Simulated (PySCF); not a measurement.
Method: PySCF 2.14.0 with r2SCAN-D4/def2-TZVP.

```python
import json, numpy as np
from pyscf import gto, dft
from fastk import lowrank_exchange
atoms = """
C     -1.193982     0.069184    -0.665214
N      0.152295    -0.464641    -0.681383
C      1.102529    -0.143689    -0.001186
N      2.164400     0.196890     0.512841
H     -1.893303    -0.724640    -0.394847
H     -1.451406     0.408371    -1.670320
H     -1.310348     0.902232     0.033030
H      2.429810    -0.243708     1.385668
"""
def scf(charge, spin, dm0=None):
    mol = gto.M(atom=atoms, basis='def2-tzvp', ecp={}, charge=charge, spin=spin, verbose=4, max_memory=5040)
    mf = dft.KS(mol, xc='r2scan').density_fit(auxbasis="def2-universal-jkfit")
    mf.disp = 'd4'
    mf.grids.level = 4
    mf.conv_tol = 1e-8
    mf.max_cycle = 60
    mf.kernel(dm0)
    if not mf.converged:
        mf = mf.newton().run(mf.mo_coeff, mf.mo_occ).undo_soscf()
    return mf
mf = scf(0, 0)
lowrank_exchange(mf)  # same exchange matrices as the stock routine, built faster for response steps
e, occ = np.ravel(mf.mo_energy), np.ravel(mf.mo_occ)
ev = 27.211386245988
occupied, empty = np.sort(e[occ > 0]) * ev, np.sort(e[occ == 0]) * ev
print("highest occupied levels (eV):", np.round(occupied[-6:], 3))
print("lowest empty levels (eV):", np.round(empty[:6], 3))
res = dict(converged=bool(mf.converged), energy=mf.e_tot, dispersion=float(mf.get_dispersion()) if mf.do_disp() else 0.0, nlc=bool(mf.do_nlc()), nao=mf.mol.nao, cycles=mf.cycles,
           occupied=occupied[-8:].tolist(), empty=empty[:8].tolist(), dipole=mf.dip_moment().tolist(), s2=float(mf.spin_square()[0]),
           mulliken=mf.mulliken_pop(verbose=3)[1].tolist(), meta_lowdin=mf.mulliken_meta(verbose=3)[1].tolist())
mf.grids = dft.gen_grid.Grids(mf.mol).set(level=2).build()  # coarser grid for the response steps
for singlet, n in ((True, 6), (False, 3)):
    td = mf.TDA(); td.singlet = singlet; td.nstates = n; td.conv_tol = 1e-4; td.kernel(); td.analyze(verbose=3)
    res["singlets" if singlet else "triplets"] = dict(e=(td.e * ev).tolist(), converged=np.ravel(td.converged).tolist(), f=td.oscillator_strength().tolist() if singlet else None)
dm = mf.make_rdm1()
res["vertical"] = []
for charge, spin in [(1, 1)]:
    ion = scf(charge, spin, np.array([dm / 2, dm / 2]) if dm.ndim == 2 else dm.sum(0))
    res["vertical"].append(dict(charge=charge, spin=spin, energy=ion.e_tot, converged=bool(ion.converged), s2=float(ion.spin_square()[0]), homo=float(np.ravel(ion.mo_energy)[np.ravel(ion.mo_occ) > 0].max() * ev)))
json.dump(res, open("result.json", "w"))
```

Output (fastk is a local helper that only speeds up exchange builds; the second block of atomic charges is the meta-Löwdin one):

```
nuclear repulsion = 105.209712020571
number of shells = 60
number of NR pGTOs = 216
number of NR cGTOs = 148
basis = def2-tzvp
ecp = {}

******** <class 'pyscf.df.df_jk.DFRKS'> ********
method = DFRKS
initial guess = minao
damping factor = 0
level_shift factor = 0
DIIS = <class 'pyscf.scf.diis.CDIIS'>
diis_start_cycle = 1
diis_space = 8
diis_damp = 0
SCF conv_tol = 1e-08
SCF conv_tol_grad = None
SCF max_cycles = 60
direct_scf = False
XC library pyscf.dft.libxc version 7.1.2
    S. Lehtola, C. Steigemann, M. J. T. Oliveira, and M. A. L. Marques,  SoftwareX 7, 1–5 (2018)
XC functionals = r2scan
    J. W. Furness, A. D. Kaplan, J. Ning, J. P. Perdew, and J. Sun,  J. Phys. Chem. Lett. 11, 8208–8215 (2020)
    J. W. Furness, A. D. Kaplan, J. Ning, J. P. Perdew, and J. Sun,  J. Phys. Chem. Lett. 11, 9248–9248 (2020)
    J. W. Furness, A. D. Kaplan, J. Ning, J. P. Perdew, and J. Sun,  J. Phys. Chem. Lett. 11, 8208–8215 (2020)
    J. W. Furness, A. D. Kaplan, J. Ning, J. P. Perdew, and J. Sun,  J. Phys. Chem. Lett. 11, 9248–9248 (2020)
radial grids:
    Treutler-Ahlrichs [JCP 102, 346 (1995); DOI:10.1063/1.469408] (M4) radial grids

becke partition: Becke, JCP 88, 2547 (1988); DOI:10.1063/1.454033
grids dens level: 4
symmetrized grids: False
small_rho_cutoff = 0
Initial guess from minao.
tot grids = 175800
Calc dispersion correction with DFTD4.
Parameters: xc=r2scan, atm=True
init E= -188.464239841805
  HOMO = -0.309790961553026  LUMO = -0.0475893529210187  gap/eV = 7.13487
cycle= 1 E= -188.012217391295  delta_E= 0.452  |g|= 0.455  |ddm|= 2.18
  HOMO = -0.174683424533549  LUMO = 0.0330661861134997  gap/eV = 5.65315
cycle= 2 E= -187.93514641341  delta_E= 0.0771  |g|= 0.76  |ddm|= 0.813
  HOMO = -0.233071755756221  LUMO = 0.0101990367803011  gap/eV = 6.61974
cycle= 3 E= -188.054844008231  delta_E= -0.12  |g|= 0.123  |ddm|= 0.47
  HOMO = -0.244621211590503  LUMO = -0.00240938392438701  gap/eV = 6.59092
cycle= 4 E= -188.057813164318  delta_E= -0.00297  |g|= 0.0571  |ddm|= 0.109
  HOMO = -0.242888941710946  LUMO = -0.00221726012190852  gap/eV = 6.54901
cycle= 5 E= -188.058294642113  delta_E= -0.000481  |g|= 0.0362  |ddm|= 0.0509
  HOMO = -0.24248447868911  LUMO = -0.000689934775924353  gap/eV = 6.57956
cycle= 6 E= -188.058593998861  delta_E= -0.000299  |g|= 0.0034  |ddm|= 0.0228
  HOMO = -0.242783799250318  LUMO = -0.00109427544340176  gap/eV = 6.57671
cycle= 7 E= -188.058596749041  delta_E= -2.75e-06  |g|= 0.000334  |ddm|= 0.00257
  HOMO = -0.242797485616311  LUMO = -0.00109663342764459  gap/eV = 6.57702
cycle= 8 E= -188.058596771961  delta_E= -2.29e-08  |g|= 0.000133  |ddm|= 0.00045
  HOMO = -0.242805117526441  LUMO = -0.00110482619131891  gap/eV = 6.57700
cycle= 9 E= -188.058596775901  delta_E= -3.94e-09  |g|= 3.64e-05  |ddm|= 0.000131
  HOMO = -0.242803088416043  LUMO = -0.00110342837272674  gap/eV = 6.57698
Extra cycle  E= -188.058596775121  delta_E= 7.8e-10  |g|= 6.64e-05  |ddm|= 6.69e-05
converged SCF energy = -188.058596775121
highest occupied levels (eV): [-11.588 -11.508  -9.708  -9.355  -6.694  -6.607]
lowest empty levels (eV): [-0.03   0.228  1.199  2.225  3.085  3.353]
Calc dispersion correction with DFTD4.
Parameters: xc=r2scan, atm=True
Dipole moment(X, Y, Z, Debye): -1.70442, -0.17825,  1.27149
 ** Mulliken atomic charges  **
charge of    0C =     -0.17188
charge of    1N =     -0.23651
charge of    2C =      0.20326
charge of    3N =     -0.39608
charge of    4H =      0.12043
charge of    5H =      0.12409
charge of    6H =      0.10760
charge of    7H =      0.24908
 ** Mulliken atomic charges  **
charge of    0C =     -0.22300
charge of    1N =     -0.26914
charge of    2C =      0.28644
charge of    3N =     -0.44090
charge of    4H =      0.13309
charge of    5H =      0.13521
charge of    6H =      0.11393
charge of    7H =      0.26438
tot grids = 65888

******** <class 'pyscf.tdscf.rks.TDA'> for <class 'pyscf.df.df_jk.DFRKS'> ********
nstates = 6 singlet
deg_eia_thresh = 1.000e-03
wfnsym = None
conv_tol = 0.0001
eigh lindep = 1e-12
eigh level_shift = 0
eigh max_cycle = 100

Excitation energies (eV)
[6.73134144 6.90659915 6.98830487 7.76669187 7.86466466 8.62203355]

** Singlet excitation energies and oscillator strengths **
Excited State   1:      6.73134 eV    184.19 nm  f=0.0011
Excited State   2:      6.90660 eV    179.52 nm  f=0.0030
Excited State   3:      6.98830 eV    177.42 nm  f=0.0022
Excited State   4:      7.76669 eV    159.64 nm  f=0.0262
Excited State   5:      7.86466 eV    157.65 nm  f=0.0151
Excited State   6:      8.62203 eV    143.80 nm  f=0.1234

******** <class 'pyscf.tdscf.rks.TDA'> for <class 'pyscf.df.df_jk.DFRKS'> ********
nstates = 3 triplet
deg_eia_thresh = 1.000e-03
wfnsym = None
conv_tol = 0.0001
eigh lindep = 1e-12
eigh level_shift = 0
eigh max_cycle = 100

Excitation energies (eV)
[5.58036213 5.90993139 6.00283744]

** Triplet excitation energies and oscillator strengths **
Excited State   1:      5.58036 eV    222.18 nm  f=0.0000
Excited State   2:      5.90993 eV    209.79 nm  f=0.0000
Excited State   3:      6.00284 eV    206.54 nm  f=0.0000

nuclear repulsion = 105.209712020571
number of shells = 60
number of NR pGTOs = 216
number of NR cGTOs = 148
basis = def2-tzvp
ecp = {}

******** <class 'pyscf.df.df_jk.DFUKS'> ********
method = DFUKS
initial guess = minao
damping factor = 0
level_shift factor = 0
DIIS = <class 'pyscf.scf.diis.CDIIS'>
diis_start_cycle = 1
diis_space = 8
diis_damp = 0
SCF conv_tol = 1e-08
SCF conv_tol_grad = None
SCF max_cycles = 60
direct_scf = False
number electrons alpha = 15  beta = 14
XC library pyscf.dft.libxc version 7.1.2
    S. Lehtola, C. Steigemann, M. J. T. Oliveira, and M. A. L. Marques,  SoftwareX 7, 1–5 (2018)
XC functionals = r2scan
    J. W. Furness, A. D. Kaplan, J. Ning, J. P. Perdew, and J. Sun,  J. Phys. Chem. Lett. 11, 8208–8215 (2020)
    J. W. Furness, A. D. Kaplan, J. Ning, J. P. Perdew, and J. Sun,  J. Phys. Chem. Lett. 11, 9248–9248 (2020)
    J. W. Furness, A. D. Kaplan, J. Ning, J. P. Perdew, and J. Sun,  J. Phys. Chem. Lett. 11, 8208–8215 (2020)
    J. W. Furness, A. D. Kaplan, J. Ning, J. P. Perdew, and J. Sun,  J. Phys. Chem. Lett. 11, 9248–9248 (2020)
radial grids:
    Treutler-Ahlrichs [JCP 102, 346 (1995); DOI:10.1063/1.469408] (M4) radial grids

becke partition: Becke, JCP 88, 2547 (1988); DOI:10.1063/1.454033
grids dens level: 4
symmetrized grids: False
small_rho_cutoff = 0
tot grids = 175800
Calc dispersion correction with DFTD4.
Parameters: xc=r2scan, atm=True
init E= -188.058412398332
  alpha nocc = 15  HOMO = -0.242805142142168  LUMO = -0.00110669126527029
  beta  nocc = 14  HOMO = -0.246021032610487  LUMO = -0.242805142142168

WARN: HOMO -0.242805142142168 >= LUMO -0.242805142142168

cycle= 1 E= -187.645119788431  delta_E= 0.413  |g|= 0.289  |ddm|= 0.506
  alpha nocc = 15  HOMO = -0.580376176133791  LUMO = -0.329389637170728
  beta  nocc = 14  HOMO = -0.575009388463401  LUMO = -0.570502057762608
  HOMO = -0.575009388463  LUMO = -0.570502057763  gap/eV = 0.12265
cycle= 2 E= -187.578053342902  delta_E= 0.0671  |g|= 0.493  |ddm|= 0.578
  alpha nocc = 15  HOMO = -0.532090089975647  LUMO = -0.268318965302337
  beta  nocc = 14  HOMO = -0.521946328897912  LUMO = -0.501087005277276
  HOMO = -0.521946328898  LUMO = -0.501087005277  gap/eV = 0.56761
cycle= 3 E= -187.690891597064  delta_E= -0.113  |g|= 0.104  |ddm|= 0.34
  alpha nocc = 15  HOMO = -0.520939636147794  LUMO = -0.253490508605253
  beta  nocc = 14  HOMO = -0.510504591507704  LUMO = -0.485363274797503
  HOMO = -0.510504591508  LUMO = -0.485363274798  gap/eV = 0.68413
cycle= 4 E= -187.69565790184  delta_E= -0.00477  |g|= 0.0305  |ddm|= 0.0656
  alpha nocc = 15  HOMO = -0.51971154454494  LUMO = -0.255417901214437
  beta  nocc = 14  HOMO = -0.509464895514039  LUMO = -0.479214046687778
  HOMO = -0.509464895514  LUMO = -0.479214046688  gap/eV = 0.82317
cycle= 5 E= -187.69525349916  delta_E= 0.000404  |g|= 0.0459  |ddm|= 0.0472
  alpha nocc = 15  HOMO = -0.520259446676192  LUMO = -0.254942973115802
  beta  nocc = 14  HOMO = -0.509300593398977  LUMO = -0.478086514712273
  HOMO = -0.509300593399  LUMO = -0.478086514712  gap/eV = 0.84938
cycle= 6 E= -187.696372435935  delta_E= -0.00112  |g|= 0.0138  |ddm|= 0.0328
  alpha nocc = 15  HOMO = -0.520622424442948  LUMO = -0.254101644988777
  beta  nocc = 14  HOMO = -0.509145354447957  LUMO = -0.476360487297036
  HOMO = -0.509145354448  LUMO = -0.476360487297  gap/eV = 0.89212
cycle= 7 E= -187.69647193034  delta_E= -9.95e-05  |g|= 0.00832  |ddm|= 0.0125
  alpha nocc = 15  HOMO = -0.521096457491801  LUMO = -0.255440904678219
  beta  nocc = 14  HOMO = -0.509314606321738  LUMO = -0.475878893407447
  HOMO = -0.509314606322  LUMO = -0.475878893407  gap/eV = 0.90983
cycle= 8 E= -187.69651661215  delta_E= -4.47e-05  |g|= 0.00334  |ddm|= 0.00721
  alpha nocc = 15  HOMO = -0.521434258900101  LUMO = -0.255697552663515
  beta  nocc = 14  HOMO = -0.509416081358751  LUMO = -0.475615778552282
  HOMO = -0.509416081359  LUMO = -0.475615778552  gap/eV = 0.91975
cycle= 9 E= -187.696525775568  delta_E= -9.16e-06  |g|= 0.000775  |ddm|= 0.00385
  alpha nocc = 15  HOMO = -0.52143055905097  LUMO = -0.255698389738135
  beta  nocc = 14  HOMO = -0.509294747296437  LUMO = -0.475480730119777
  HOMO = -0.509294747296  LUMO = -0.47548073012  gap/eV = 0.92013
cycle= 10 E= -187.696526710186  delta_E= -9.35e-07  |g|= 0.000378  |ddm|= 0.0017
  alpha nocc = 15  HOMO = -0.521436544005155  LUMO = -0.255687337373996
  beta  nocc = 14  HOMO = -0.509252651470213  LUMO = -0.475466057033699
  HOMO = -0.50925265147  LUMO = -0.475466057034  gap/eV = 0.91938
cycle= 11 E= -187.696527101973  delta_E= -3.92e-07  |g|= 0.00038  |ddm|= 0.00158
  alpha nocc = 15  HOMO = -0.521481476836058  LUMO = -0.255728350702827
  beta  nocc = 14  HOMO = -0.509284763855661  LUMO = -0.475493983565627
  HOMO = -0.509284763856  LUMO = -0.475493983566  gap/eV = 0.91949
cycle= 12 E= -187.696527314901  delta_E= -2.13e-07  |g|= 0.000314  |ddm|= 0.000852
  alpha nocc = 15  HOMO = -0.521467358719114  LUMO = -0.255701280453978
  beta  nocc = 14  HOMO = -0.509262490088901  LUMO = -0.475480163325784
  HOMO = -0.509262490089  LUMO = -0.475480163326  gap/eV = 0.91926
cycle= 13 E= -187.696527643905  delta_E= -3.29e-07  |g|= 0.000275  |ddm|= 0.0015
  alpha nocc = 15  HOMO = -0.521481743578683  LUMO = -0.25567557745084
  beta  nocc = 14  HOMO = -0.509268305955359  LUMO = -0.475490822225296
  HOMO = -0.509268305955  LUMO = -0.475490822225  gap/eV = 0.91913
cycle= 14 E= -187.696528361734  delta_E= -7.18e-07  |g|= 0.000257  |ddm|= 0.00378
  alpha nocc = 15  HOMO = -0.521481867509209  LUMO = -0.255640049219414
  beta  nocc = 14  HOMO = -0.509271557504739  LUMO = -0.475494777501773
  HOMO = -0.509271557505  LUMO = -0.475494777502  gap/eV = 0.91911
cycle= 15 E= -187.696528790384  delta_E= -4.29e-07  |g|= 0.000248  |ddm|= 0.00266
  alpha nocc = 15  HOMO = -0.521496816856356  LUMO = -0.25555914189764
  beta  nocc = 14  HOMO = -0.509299283268568  LUMO = -0.475495017592145
  HOMO = -0.509299283269  LUMO = -0.475495017592  gap/eV = 0.91986
cycle= 16 E= -187.696529861719  delta_E= -1.07e-06  |g|= 0.000115  |ddm|= 0.00993
  alpha nocc = 15  HOMO = -0.521505006719927  LUMO = -0.255498640773142
  beta  nocc = 14  HOMO = -0.509309398431071  LUMO = -0.475490373323566
  HOMO = -0.509309398431  LUMO = -0.475490373324  gap/eV = 0.92026
cycle= 17 E= -187.696530056355  delta_E= -1.95e-07  |g|= 7.63e-05  |ddm|= 0.00488
  alpha nocc = 15  HOMO = -0.521512319321225  LUMO = -0.255495793139109
  beta  nocc = 14  HOMO = -0.50930665338273  LUMO = -0.475492528919347
  HOMO = -0.509306653383  LUMO = -0.475492528919  gap/eV = 0.92013
cycle= 18 E= -187.696530068547  delta_E= -1.22e-08  |g|= 3.91e-05  |ddm|= 0.000737
  alpha nocc = 15  HOMO = -0.521518776084122  LUMO = -0.25548600437045
  beta  nocc = 14  HOMO = -0.509304285542704  LUMO = -0.475496292190385
  HOMO = -0.509304285543  LUMO = -0.47549629219  gap/eV = 0.91996
cycle= 19 E= -187.696530073921  delta_E= -5.37e-09  |g|= 1.72e-05  |ddm|= 0.000633
  alpha nocc = 15  HOMO = -0.52151786827217  LUMO = -0.255485891631334
  beta  nocc = 14  HOMO = -0.509301712135681  LUMO = -0.475495105745921
  HOMO = -0.509301712136  LUMO = -0.475495105746  gap/eV = 0.91992
Extra cycle  E= -187.696530073851  delta_E= 6.95e-11  |g|= 2.58e-05  |ddm|= 2.9e-05
converged SCF energy = -187.696530073851  <S^2> = 0.7841248  2S+1 = 2.0338385
```

Cost: about 4 core-minutes (a rough figure).
